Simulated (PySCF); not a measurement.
Lowest empty level (eV) of eight silicon and germanium compounds: PBE beside CAM-B3LYP, computed with PySCF for isolated molecules in the bases named; differences from unrounded values. The eight are the first of their class met in an unordered collection, after screening for sound electronic states; none was chosen by its value. Each molecule has one DFT geometry for both levels.

| molecule | basis | CAM-B3LYP | PBE | difference |
|---|---|---|---|---|
| dihydroxy(methoxymethyl)silane (C₂H₈O₃Si), SMILES COC[SiH](O)O | def2-TZVP | 1.52 | -0.29 | -1.81 |
| CH₆FNOSi₂, SMILES C1N[SiH2]O[Si@@H]1F | def2-TZVP | 1.17 | -0.69 | -1.85 |
| C4H7ClSi, SMILES C#C[Si](C)(C)Cl | def2-TZVP | 0.82 | -1.27 | -2.09 |
| C3H5FOSi, SMILES C#C[Si@H](O)CF | def2-TZVP | 0.34 | -1.63 | -1.97 |
| C2H8O2Si, SMILES CO[Si@@H](C)O | def2-TZVP | 1.61 | -0.07 | -1.68 |
| C₃H₉NOSi, SMILES C/C=C/[Si@H](O)N | def2-TZVP | 0.95 | -1.14 | -2.10 |
| CH7FN2Si, SMILES N[Si@H](F)NC | def2-TZVP | 1.79 | 0.18 | -1.61 |
| 3-silylpropylsilane (C₃H₁₂Si₂), SMILES [SiH3]CCC[SiH3] | def2-TZVP | 1.39 | -0.32 | -1.71 |

PBE lies below CAM-B3LYP in 8 and above it in 0 of the eight; the mean signed difference is -1.85 and the largest -2.10 eV.
